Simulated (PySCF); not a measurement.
Structure elucidation problem

An unknown has the formula C5H10F2O2. Its calculated NMR data are:

¹H NMR (300 MHz, computed): δ 5.58 (s, 2H), 3.83 (q, 2H), 1.71 (m, 3H), 1.35 (t, 3H).

¹³C{¹H} NMR (computed): δ 131.8 (C), 94.9 (CH2), 70.1 (CH2), 26.0 (CH3), 17.4 (CH3).

All values are calculated (PySCF 2.14): NMR shieldings at PBE0/pcSseg-1/GIAO, structure optimised with GFN2-xTB. Fast rotation and ring inversion assumed for equivalent nuclei, isolated molecule, non-relativistic Hamiltonian, single conformer.

δ = σ(ref) − σ, references computed at the same level: TMS for ¹H (σref 31.72) and ¹³C (σref 186.93).

Task: Which candidate is it?
A. COC(F)(OC)[C@H](C)F
B. CCOC(F)(F)COC
C. CCOCOC(C)(F)F
D. CCOCC(F)(F)OC

Result: C. 

Rings plus π bonds: 0. 5 carbon signals for 5 carbons: no two carbons are equivalent. Carbon types of the structure: 1 × C, 2 × CH2, 2 × CH3, which accounts for all hydrogens. δC 131.8: fully substituted sp3 carbon bonded to 2 F and O; 3 electronegative neighbours deshield it. δC 94.9: sp3 carbon bearing two oxygens; 2 electronegative neighbours deshield it. δC 70.1: sp3 CH2 bonded to O; deshielded by the electronegative neighbour. δC 26.0, 17.4: methyl carbon; aliphatic region, no heteroatom directly attached. δH 3.83: hydrogen on an sp3 CH2 bonded to O; its carbon carries O, hence the downfield position.

The others: CCOC(F)(F)COC has carbons computed at 131.7, 77.7, 64.5, 60.5, 19.6; CCOCC(F)(F)OC has carbons computed at 131.8, 76.7, 71.5, 51.5, 18.2; COC(F)(OC)[C@H](C)F has carbons computed at 127.6, 90.5, 54.2, 51.8, 17.7, with a different DEPT pattern.

Splittings by ¹⁹F in the carbon and heteronuclear signals aren't shown, as no couplings were computed. Shifts are as computed. Against solution values, carbons near 30 ppm lie about +3 ppm off and those near 130 ppm about +5 ppm. Of 1211 compounds with measured shifts, 218 miss one by over three times the rms of a fit or turn the order of signals round; such compounds aren't used in these exercises. Multiplicities follow the n + 1 count of equivalent neighbours, as no J values were calculated; m marks all less simple cases, F and P coupling included.

Time and hardware: 4 timed runs behind this (PBE0/pcSseg-1 NMR shielding; inputs of 19 atoms) took 62 to 75 s of wall time each, on one thread of Arm Neoverse N1. The hosts were shared with other jobs.
